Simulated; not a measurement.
## Nudged elastic band run: ClH$_{5}$SSn

The input (input.yaml):

```yaml
crystal:
  periodic: [false, false, false]
  atoms:
    - { symbol: Sn, position_ang: [-0.165528, 0.490594, -0.224214] }
    - { symbol: H, position_ang: [-0.282439, 0.612642, 1.46541] }
    - { symbol: H, position_ang: [1.414587, 0.236019, -0.788164] }
    - { symbol: H, position_ang: [-0.924323, 1.795873, -1.011663] }
    - { symbol: Cl, position_ang: [-1.429242, -1.42202, -0.847362] }
    - { symbol: S, position_ang: [1.47673, -2.926477, 1.616799] }
    - { symbol: H, position_ang: [0.511507, -3.218829, 0.74243] }
    - { symbol: H, position_ang: [0.648506, -2.881301, 2.662765] }
basis:
  gaussian: { orbitals: def2-SVP }
hamiltonian:
  xc: hf
neb:
  order_check: false
  images: 5
  f_tol: 0.05
  max_iterations: 60
  spring: 0.5
  final_atoms:
    - { symbol: Sn, position_ang: [-0.30735836, -0.47293784, -0.79572502] }
    - { symbol: H, position_ang: [1.4227761, -0.34345279, 4.00825451] }
    - { symbol: H, position_ang: [1.29093694, 0.08494512, -0.91148547] }
    - { symbol: H, position_ang: [-1.46813628, 0.67955278, -0.35328659] }
    - { symbol: Cl, position_ang: [-0.87382536, -1.24018615, -2.95376201] }
    - { symbol: S, position_ang: [-0.47576873, -2.30351689, 0.7689872] }
    - { symbol: H, position_ang: [0.60924605, -2.9548532, 0.33941397] }
    - { symbol: H, position_ang: [1.05192764, -0.76305003, 3.5136044] }
  initial_path:
    images:
      - { positions_ang: [[-0.165528, 0.490594, -0.224214], [-0.282439, 0.612642, 1.46541], [1.414587, 0.236019, -0.788164], [-0.924323, 1.795873, -1.011663], [-1.429242, -1.42202, -0.847362], [1.47673, -2.926477, 1.616799], [0.511507, -3.218829, 0.74243], [0.648506, -2.881301, 2.662765]] }
      - { positions_ang: [[-0.11329814, 0.32815234, -0.14618522], [-0.2031869, 0.39978949, 1.67672705], [1.49018645, 0.17095673, -0.70572129], [-0.89754426, 1.66927269, -0.86252965], [-1.31750348, -1.6053483, -0.84458439], [1.33087375, -2.74493876, 1.36411528], [0.40237735, -3.28806174, 0.65745505], [0.55789324, -2.24332146, 2.47672417]] }
      - { positions_ang: [[-0.06106828, 0.16571067, -0.06815643], [-0.1239348, 0.18693698, 1.8880441], [1.56578589, 0.10589447, -0.62327858], [-0.87076552, 1.54267239, -0.7133963], [-1.20576495, -1.7886766, -0.84180678], [1.18501749, -2.56340052, 1.11143157], [0.29324769, -3.35729447, 0.5724801], [0.46728048, -1.60534192, 2.29068333]] }
      - { positions_ang: [[-0.00883842, 0.00326901, 0.00987235], [-0.0446827, -0.02591552, 2.09936115], [1.64138534, 0.0408322, -0.54083587], [-0.84398678, 1.41607208, -0.56426295], [-1.09402643, -1.9720049, -0.83902917], [1.03916124, -2.38186228, 0.85874785], [0.18411804, -3.42652721, 0.48750515], [0.37666772, -0.96736238, 2.1046425]] }
      - { positions_ang: [[-0.10834507, -0.15546661, -0.25866011], [0.44447024, -0.13176128, 2.73565894], [1.5245692, 0.05553651, -0.66438574], [-1.05203662, 1.17056565, -0.4939375], [-1.02062607, -1.72806532, -1.54394012], [0.53418458, -2.35574715, 0.82882763], [0.32582738, -3.26930254, 0.43814142], [0.60175436, -0.89925826, 2.57429647]] }
      - { positions_ang: [[-0.20785171, -0.31420222, -0.52719256], [0.93362317, -0.23760703, 3.37195673], [1.40775307, 0.07024081, -0.7879356], [-1.26008645, 0.92505921, -0.42361205], [-0.94722572, -1.48412573, -2.24885106], [0.02920793, -2.32963202, 0.79890742], [0.46753671, -3.11207787, 0.3887777], [0.826841, -0.83115414, 3.04395043]] }
      - { positions_ang: [[-0.30735836, -0.47293784, -0.79572502], [1.4227761, -0.34345279, 4.00825451], [1.29093694, 0.08494512, -0.91148547], [-1.46813628, 0.67955278, -0.35328659], [-0.87382536, -1.24018615, -2.95376201], [-0.47576873, -2.30351689, 0.7689872], [0.60924605, -2.9548532, 0.33941397], [1.05192764, -0.76305003, 3.5136044]] }
```

Launched with:

```bash
$ dft run input.yaml --threads 1 --pin off --max-ram 2048MiB --backend cpu --events-out ev --progress --plain --runs-dir out
```

Output, in part (warnings, iteration lines, the closing report on the highest movable image, with atoms numbered from 0):

```
NEB end point (image 0): max|allowed force component| = 1.102e-2 eV/Å (the criterion of neb.relax_end_points is 1.000e-2)
NEB end point (image 6): max|allowed force component| = 6.516e-3 eV/Å (the criterion of neb.relax_end_points is 1.000e-2)
NEB iter   1: max|band force component| = 2.109e1 eV/Å  barrier→ = 5.6487 eV  barrier← = 5.7428 eV  Δτ_max = 0.2000 Å  (217 SCF iters)
NEB iter   2: max|band force component| = 7.555e0 eV/Å  barrier→ = 3.7361 eV  barrier← = 3.8302 eV  Δτ_max = 0.2000 Å  (157 SCF iters)
NEB iter   3: max|band force component| = 3.702e0 eV/Å  barrier→ = 2.9640 eV  barrier← = 3.0581 eV  Δτ_max = 0.2000 Å  (146 SCF iters)
NEB iter   4: max|band force component| = 1.834e0 eV/Å  barrier→ = 2.3755 eV  barrier← = 2.4696 eV  Δτ_max = 0.2000 Å  (143 SCF iters)
NEB iter   5: max|band force component| = 1.217e0 eV/Å  barrier→ = 1.6260 eV  barrier← = 1.7201 eV  Δτ_max = 0.2000 Å  (138 SCF iters)
NEB iter   6: max|band force component| = 1.260e0 eV/Å  barrier→ = 1.7131 eV  barrier← = 1.8072 eV  Δτ_max = 0.1003 Å  (139 SCF iters)
NEB iter   7: max|band force component| = 1.169e0 eV/Å  barrier→ = 1.7541 eV  barrier← = 1.8482 eV  Δτ_max = 0.1009 Å  (129 SCF iters)
NEB iter   8: max|band force component| = 6.579e-1 eV/Å  barrier→ = 1.8428 eV  barrier← = 1.9370 eV  Δτ_max = 0.1000 Å  (129 SCF iters)
NEB iter   9: max|band force component| = 5.165e-1 eV/Å  barrier→ = 1.9005 eV  barrier← = 1.9946 eV  Δτ_max = 0.1003 Å  (128 SCF iters)
NEB iter  10: max|band force component| = 5.014e-1 eV/Å  barrier→ = 1.8386 eV  barrier← = 1.9327 eV  Δτ_max = 0.1981 Å  (130 SCF iters)
NEB iter  11: max|band force component| = 5.017e-1 eV/Å  barrier→ = 1.6823 eV  barrier← = 1.7764 eV  Δτ_max = 0.2000 Å  (129 SCF iters)
NEB iter  12: max|band force component| = 5.529e-1 eV/Å  barrier→ = 1.4621 eV  barrier← = 1.5562 eV  Δτ_max = 0.0998 Å  (126 SCF iters)
NEB iter  13: max|band force component| = 8.967e-1 eV/Å  barrier→ = 1.3074 eV  barrier← = 1.4015 eV  CI = image 2  Δτ_max = 0.1011 Å  (137 SCF iters)
NEB iter  14: max|band force component| = 8.661e-1 eV/Å  barrier→ = 1.4404 eV  barrier← = 1.5345 eV  CI = image 2  Δτ_max = 0.2000 Å  (152 SCF iters)
NEB iter  15: max|band force component| = 2.119e0 eV/Å  barrier→ = 2.1028 eV  barrier← = 2.1969 eV  CI = image 2  Δτ_max = 0.2000 Å  (154 SCF iters)
NEB iter  16: max|band force component| = 2.822e0 eV/Å  barrier→ = 2.3849 eV  barrier← = 2.4790 eV  CI = image 2  Δτ_max = 0.2000 Å  (137 SCF iters)
NEB iter  17: max|band force component| = 3.116e0 eV/Å  barrier→ = 2.6919 eV  barrier← = 2.7860 eV  CI = image 2  Δτ_max = 0.2000 Å  (134 SCF iters)
NEB iter  18: max|band force component| = 2.381e0 eV/Å  barrier→ = 2.8408 eV  barrier← = 2.9349 eV  CI = image 2  Δτ_max = 0.1981 Å  (134 SCF iters)
NEB iter  19: max|band force component| = 5.671e-1 eV/Å  barrier→ = 2.7113 eV  barrier← = 2.8054 eV  CI = image 2  Δτ_max = 0.2000 Å  (137 SCF iters)
NEB iter  20: max|band force component| = 3.519e-1 eV/Å  barrier→ = 2.6221 eV  barrier← = 2.7162 eV  CI = image 2  Δτ_max = 0.1986 Å  (141 SCF iters)
NEB iter  21: max|band force component| = 4.998e-1 eV/Å  barrier→ = 2.5245 eV  barrier← = 2.6186 eV  CI = image 2  Δτ_max = 0.1005 Å  (139 SCF iters)
NEB iter  22: max|band force component| = 2.835e-1 eV/Å  barrier→ = 2.5462 eV  barrier← = 2.6403 eV  CI = image 2  Δτ_max = 0.1346 Å  (143 SCF iters)
NEB iter  23: max|band force component| = 4.934e-1 eV/Å  barrier→ = 2.5252 eV  barrier← = 2.6194 eV  CI = image 2  Δτ_max = 0.0676 Å  (130 SCF iters)
NEB iter  24: max|band force component| = 2.373e-1 eV/Å  barrier→ = 2.5041 eV  barrier← = 2.5982 eV  CI = image 2  Δτ_max = 0.1361 Å  (141 SCF iters)
NEB iter  25: max|band force component| = 1.833e-1 eV/Å  barrier→ = 2.4834 eV  barrier← = 2.5775 eV  CI = image 2  Δτ_max = 0.1353 Å  (138 SCF iters)
NEB iter  26: max|band force component| = 1.752e-1 eV/Å  barrier→ = 2.4801 eV  barrier← = 2.5742 eV  CI = image 2  Δτ_max = 0.1361 Å  (140 SCF iters)
NEB iter  27: max|band force component| = 2.062e-1 eV/Å  barrier→ = 2.4793 eV  barrier← = 2.5734 eV  CI = image 2  Δτ_max = 0.0674 Å  (138 SCF iters)
NEB iter  28: max|band force component| = 1.333e-1 eV/Å  barrier→ = 2.4792 eV  barrier← = 2.5733 eV  CI = image 2  Δτ_max = 0.0674 Å  (143 SCF iters)
NEB iter  29: max|band force component| = 1.054e-1 eV/Å  barrier→ = 2.4789 eV  barrier← = 2.5730 eV  CI = image 2  Δτ_max = 0.0672 Å  (143 SCF iters)
NEB iter  30: max|band force component| = 1.051e-1 eV/Å  barrier→ = 2.4789 eV  barrier← = 2.5730 eV  CI = image 2  Δτ_max = 0.0668 Å  (143 SCF iters)
NEB iter  31: max|band force component| = 1.105e-1 eV/Å  barrier→ = 2.4789 eV  barrier← = 2.5730 eV  CI = image 2  Δτ_max = 0.0335 Å  (142 SCF iters)
NEB iter  32: max|band force component| = 8.013e-2 eV/Å  barrier→ = 2.4788 eV  barrier← = 2.5729 eV  CI = image 2  Δτ_max = 0.0335 Å  (138 SCF iters)
NEB iter  33: max|band force component| = 2.981e-2 eV/Å  barrier→ = 2.4788 eV  barrier← = 2.5729 eV  CI = image 2  Δτ_max = 0.0000 Å  (292 SCF iters)
Total energy: -29196.35584207 eV, -1072.9462871953 hartree
Atom 0 at     0.047945    -0.339814    -0.176574 Å, force     0.000108    -0.000487     0.000133 eV/Å
Atom 1 at    -1.060573    -1.443837     0.991931 Å, force    -0.003055     0.000717    -0.002405 eV/Å
Atom 2 at     1.047264    -1.211633    -1.212107 Å, force     0.000007    -0.000176    -0.000078 eV/Å
Atom 3 at     0.218464     1.216683     0.435298 Å, force     0.000036     0.000582    -0.000256 eV/Å
Atom 4 at    -1.933533    -0.146225    -1.506695 Å, force     0.000043     0.000002     0.000535 eV/Å
Atom 5 at     1.402149    -1.355087     2.061656 Å, force     0.005394     0.000066     0.001964 eV/Å
Atom 6 at     1.823481    -2.490396     1.492796 Å, force    -0.000770     0.001073     0.000026 eV/Å
Atom 7 at    -0.295399    -1.543192     1.529697 Å, force    -0.001764    -0.001778     0.000081 eV/Å
Dipole moment:     0.252823    -0.045351    -0.135568 e Å
```

The forces met the threshold. Neighbouring images differ by up to 2.5 eV, so the band resolves the path poorly. The order of the stationary point at the top wasn't checked. The orbitals stay closed-shell, which can raise the energy where a bond breaks towards radicals; this wasn't checked here.

Final band (atoms are numbered from 1 in the order of the input):

| image | path coordinate (Å) | energy (kcal/mol) | Sn1–H2 (Å) | S6–H8 (Å) | Sn1–S6 (Å) |
| --- | --- | --- | --- | --- | --- |
| 0 | 0.00 | 0.0 | 1.70 | 1.33 | 4.21 |
| 1 | 3.52 | 1.2 | 1.70 | 1.33 | 4.51 |
| 2 | 7.02 | 57.2 | 1.95 | 1.79 | 2.81 |
| 3 | 9.82 | -1.1 | 4.00 | 3.21 | 2.41 |
| 4 | 12.62 | -1.8 | 4.55 | 4.00 | 2.41 |
| 5 | 15.42 | -1.9 | 4.84 | 3.48 | 2.41 |
| 6 | 18.21 | -2.2 | 5.11 | 3.50 | 2.41 |

The run took 4.5 min on 1 thread of Arm Neoverse V2 (shared host), peak memory 0.18 GiB.
